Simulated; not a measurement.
Values are calculated unless marked as measured or tabulated.
The actinium ion Ac3+, configuration [Rn] (the NIST ground configuration). Level of theory: scalar-relativistic Kohn-Sham, LDA (Slater exchange, Perdew-Wang correlation), spin-polarised, spherical densities, finite nucleus; Fermi nuclear charge, rms radius 5.6697 fm (a radial shooting solver on a logarithmic mesh with Libxc functionals).

Radial electron density D(r) = 4 pi r^2 rho(r):

```
   r/bohr * D(r) (the largest magnitude, 172, reaches the edge; | marks zero)
0.0008766 |    *
  0.00102 |     *
 0.001179 |      *
 0.001361 |        *
 0.001584 |          *
  0.00183 |            *
  0.00213 |              *
  0.00246 |                 *
 0.002864 |                    *
 0.003308 |                       *
  0.00382 |                          *
 0.004447 |                              *
 0.005136 |                                 *
 0.005979 |                                    *
 0.006905 |                                      *
 0.007975 |                                       *
 0.009284 |                                        *
  0.01072 |                                       *
  0.01248 |                                      *
  0.01441 |                                    *
  0.01665 |                                   *
  0.01938 |                                   *
  0.02238 |                                    *
  0.02606 |                                        *
  0.03009 |                                             *
  0.03503 |                                                  *
  0.04046 |                                                      *
  0.04672 |                                                      *
  0.05439 |                                                   *
  0.06282 |                                               *
  0.07313 |                                           *
  0.08446 |                                           *
  0.09754 |                                               *
   0.1136 |                                                   *
   0.1311 |                                                   *
   0.1527 |                                              *
   0.1763 |                                     *
   0.2053 |                               *
    0.237 |                               *
   0.2738 |                                   *
   0.3187 |                                    *
   0.3681 |                                *
   0.4285 |                       *
   0.4948 |                *
   0.5715 |            *
   0.6653 |           *
   0.7684 |         *
   0.8945 |       *
    1.033 |     *
    1.193 |   *
    1.389 |  *
    1.604 |  *
    1.867 | *
    2.157 |*
    2.511 |*
    2.899 *
    3.348 *
    3.898 *
    4.502 *
    5.241 *
    6.053 *
```

D(r) has 4 maxima, at r = 0.00914, 0.0445, 0.124, 0.309 bohr, and minima at 0.0182, 0.0786, 0.221 bohr, inside which lie 1.85, 10.90, 30.15 electrons.

The run behind this took 0.38 s of wall time on one thread (processor not recorded).
